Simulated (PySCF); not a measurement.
Rf⁸⁰⁺: ionisation energy

Rf⁸⁰⁺ [Ar] 3d6 (5D) → Rf⁸¹⁺ [Ar] 3d5 (6S), as a difference of total energies. Computed with PySCF 2.14 in an uncontracted even-tempered set (16 s from 30 bohr⁻², ratio 2.5; 13 p from 38 bohr⁻², ratio 2.5; 7 d from 38 bohr⁻², ratio 2.5; 4 f from 140 bohr⁻², ratio 2.7; 3 g from 210 bohr⁻², ratio 2.7), with scalar relativity by spin-free X2C-1e. Correlated levels: outer shells: [Ne] frozen; virtual orbitals above 40 to 60 times the deepest correlated orbital energy dropped. The calculations carry no spin-orbit coupling.

```json
{"method": "UHF", "ionisation energy (eV)": "11103.6"}
{"method": "LDA", "ionisation energy (eV)": "11104.0"}
{"method": "PBE", "ionisation energy (eV)": "11107.0"}
{"method": "PBE0", "ionisation energy (eV)": "11106.8"}
{"method": "r2SCAN", "ionisation energy (eV)": "11107.6"}
{"method": "BP86", "ionisation energy (eV)": "11108.6"}
{"method": "r2SCAN0", "ionisation energy (eV)": "11107.2"}
{"method": "MP2 (outer shells)", "ionisation energy (eV)": "11104.9"}
{"method": "SCS-MP2 (outer shells)", "ionisation energy (eV)": "11105.2"}
```

Spin-orbit coupling is strong in these open shells (close to jj coupling). The scalar numbers leave it out and a first-order estimate fails, so it can dominate the gap to the real levels.

Breit and QED terms and the two-electron picture change are absent.

For comparison: 10980 ± 150 eV (theoretical estimate listed by NIST; NIST Atomic Spectra Database, ionization energies).
